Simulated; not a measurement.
Results of a calculation; reference values are marked as such.
Ionisation ladder of molybdenum, from Mo22+ to Mo41+. Each ion is in the ground configuration listed by NIST, and IE = E(next ion) - E(this ion), with E = 0 for the bare nucleus. Level of theory: non-relativistic Kohn-Sham, PBE, spin-polarised, spherical densities, point nucleus; open shells are filled with parallel spins first (spin-orbit coupling, left out, can overturn this in heavy ions); relativity is left out, which matters for an element this heavy (a radial shooting solver on a logarithmic mesh with Libxc functionals).

\begin{tabular}{lrrrrrrrrr}
species & configuration & E (hartree) & IE, Delta-SCF (eV) & -e(HOMO) (eV) & HOMO & <r> HOMO (bohr) & IE, NIST (eV) & kind & error (eV) \\ \hline
Mo22+ & [Ar] 3d2 & -3690.94739 & 1018.4 & 986.94 & 3d up & 0.349 & 1019 & theory & -0.6 \\
Mo23+ & [Ar] 3d1 & -3653.52098 & 1082.1 & 1050.1 & 3d up & 0.344 & 1082 & theory & +0.1 \\
Mo24+ & [Ar] & -3613.75563 & 1261.8 & 1233.2 & 3p & 0.381 & 1263 & semi-emp. & -1.2 \\
Mo25+ & [Ne] 3s2 3p5 & -3567.38453 & 1319.1 & 1290.5 & 3p down & 0.378 & 1320 & semi-emp. & -0.5 \\
Mo26+ & [Ne] 3s2 3p4 & -3518.90942 & 1375.8 & 1347.6 & 3p down & 0.375 & 1385 & semi-emp. & -9.3 \\
Mo27+ & [Ne] 3s2 3p3 & -3468.35042 & 1451.6 & 1421.7 & 3p up & 0.370 & 1462 & semi-emp. & -10.4 \\
Mo28+ & [Ne] 3s2 3p2 & -3415.00348 & 1511.5 & 1481.6 & 3p up & 0.367 & 1537 & semi-emp. & -25.5 \\
Mo29+ & [Ne] 3s2 3p1 & -3359.45714 & 1570.7 & 1541.3 & 3p up & 0.364 & 1587 & semi-emp. & -16.3 \\
Mo30+ & [Ne] 3s2 & -3301.73539 & 1692.5 & 1665.8 & 3s & 0.377 & 1730 & semi-emp. & -37.6 \\
Mo31+ & [Ne] 3s1 & -3239.53588 & 1756.6 & 1729.6 & 3s up & 0.374 & 1790.9 & semi-emp. & -34.4 \\
Mo32+ & [Ne] & -3174.98280 & 4248.7 & 4165.7 & 2p & 0.133 & 4259 & semi-emp. & -10.3 \\
Mo33+ & [He] 2s2 2p5 & -3018.84485 & 4414.6 & 4331.8 & 2p down & 0.132 & 4430 & semi-emp. & -15.4 \\
Mo34+ & [He] 2s2 2p4 & -2856.60994 & 4578.6 & 4497.2 & 2p down & 0.130 & 4618 & semi-emp. & -39.4 \\
Mo35+ & [He] 2s2 2p3 & -2688.34946 & 4803.4 & 4716.0 & 2p up & 0.128 & 4800 & semi-emp. & +3.4 \\
Mo36+ & [He] 2s2 2p2 & -2511.82814 & 4977.8 & 4890.8 & 2p up & 0.127 & 5084 & semi-emp. & -106.2 \\
Mo37+ & [He] 2s2 2p1 & -2328.89581 & 5150.0 & 5064.6 & 2p up & 0.126 & 5287 & semi-emp. & -137.0 \\
Mo38+ & [He] 2s2 & -2139.63621 & 5390.5 & 5326.6 & 2s & 0.148 & 5548 & semi-emp. & -157.5 \\
Mo39+ & [He] 2s1 & -1941.53828 & 5555.6 & 5491.3 & 2s up & 0.147 & 5713.2 & theory & -157.6 \\
Mo40+ & [He] & -1737.37261 & 23283 & 23026 & 1s & 0.0361 & 23810.7 & theory & -527.5 \\
Mo41+ & 1s1 & -881.73131 & 23993 & 23732 & 1s up & 0.0357 & 24572.2 & theory & -579.1 \\
\end{tabular}

Reference values: NIST Atomic Spectra Database (exp. = measured, semi-emp. = semi-empirical, theory = theoretical value adopted there). Errors are taken from the NIST values before rounding. The ionisation energy per charge of the ion left behind rises most, in proportion, at Mo40+ ([He]), from 138.89 to 567.88 eV. Against the entries that are not theoretical the mean signed error is -1.1 % and the largest -2.8 %. Relativity is left out here, which matters for elements this heavy. Open shells are spherical and high-spin; term and fine-structure splittings are not resolved.

Cost: 20 timed runs behind this took 0.03 to 0.09 s of wall time each (median 0.07 s), on one thread (processor not recorded).
